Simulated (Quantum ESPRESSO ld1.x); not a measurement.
Values are calculated unless marked as measured or tabulated.
Np XXI, configuration [Xe] 4f14 5d5 (the NIST ground configuration). Code: ld1.x of Quantum ESPRESSO 7.5. Model: Dirac Kohn-Sham, LDA (Slater exchange, Perdew-Zunger correlation), spin-unpolarised, spherical densities, point nucleus; open shells are shared between the two j in proportion to 2j + 1.

Unscreened Slater integrals over Kohn-Sham orbitals (eV). Large and small components are both included.

\begin{tabular}{lr}
integral & value \\ \hline
F0(5d5/2,5d5/2) & 31.175 \\
F2(5d5/2,5d5/2) & 16.624 \\
F4(5d5/2,5d5/2) & 11.477 \\
F0(5d5/2,5d3/2) & 31.536 \\
F2(5d5/2,5d3/2) & 16.793 \\
G2(5d5/2,5d3/2) & 16.737 \\
G4(5d5/2,5d3/2) & 11.555 \\
F0(5d5/2,5p3/2) & 32.488 \\
F2(5d5/2,5p3/2) & 17.264 \\
G1(5d5/2,5p3/2) & 21.794 \\
G3(5d5/2,5p3/2) & 13.889 \\
F0(5d5/2,5p1/2) & 33.720 \\
G3(5d5/2,5p1/2) & 12.949 \\
F0(5d5/2,5s1/2) & 34.077 \\
G2(5d5/2,5s1/2) & 15.380 \\
F0(5d3/2,5d3/2) & 31.917 \\
F2(5d3/2,5d3/2) & 17.001 \\
F0(5d3/2,5p3/2) & 32.917 \\
F2(5d3/2,5p3/2) & 17.560 \\
G1(5d3/2,5p3/2) & 22.282 \\
G3(5d3/2,5p3/2) & 14.218 \\
F0(5d3/2,5p1/2) & 34.227 \\
G1(5d3/2,5p1/2) & 21.420 \\
F0(5d3/2,5s1/2) & 34.605 \\
G2(5d3/2,5s1/2) & 16.302 \\
F0(5p3/2,5p3/2) & 34.053 \\
F2(5p3/2,5p3/2) & 18.391 \\
F0(5p3/2,5p1/2) & 35.554 \\
G2(5p3/2,5p1/2) & 18.116 \\
F0(5p3/2,5s1/2) & 35.990 \\
G1(5p3/2,5s1/2) & 23.136 \\
F0(5p1/2,5p1/2) & 37.408 \\
F0(5p1/2,5s1/2) & 37.941 \\
G1(5p1/2,5s1/2) & 26.253 \\
F0(5s1/2,5s1/2) & 38.508 \\
\end{tabular}

Run time: the calculation behind this took 0.88 s on one thread (processor not recorded).
